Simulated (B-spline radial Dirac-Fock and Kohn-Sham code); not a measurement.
## EELS cross sections of the Es P1 edge

System: neutral einsteinium, [Rn] 5f11 7s2. The computed values come from a radial B-spline solver: the first Born approximation with generalised oscillator strengths from a Dirac-Hartree-Slater potential (longitudinal and transverse terms; continuum final states only, so no white lines or fine structure). The edge is taken at 62.30 eV (orbital energy of the model).

Generalised oscillator strength df/dE of the whole subshell in 10⁻³ per eV, against momentum transfer:

```
q (1/a₀)  6 eV above  40 eV above  150 eV above  300 eV above
  0.0400        3.33         1.00         0.288         0.152
  0.0695        3.41         1.01         0.289         0.152
   0.121        3.68         1.05         0.290         0.153
   0.210        4.47         1.18         0.295         0.153
   0.365        6.78         1.57         0.309         0.156
   0.634        12.9         2.96         0.363         0.163
    1.10        23.6         8.09         0.628         0.189
    1.91        18.6         17.1          2.57         0.335
    3.33       0.644         2.36          8.86          2.35
    5.78     0.00765       0.0432         0.748          3.08
    10.0     0.00152      0.00541        0.0335        0.0517
    17.5    8.60e-05     0.000122      0.000277      0.000421
    30.3    7.78e-07     1.12e-06      2.31e-06      4.07e-06
```

As q goes to zero the values tend to the optical oscillator strength. At 300 eV above the edge the largest value on this grid is at q = 5.78 per a₀; a free electron at rest would take up the loss of 362 eV at q = 5.16 per a₀, where the Bethe ridge forms once the loss is well above the edge energy.
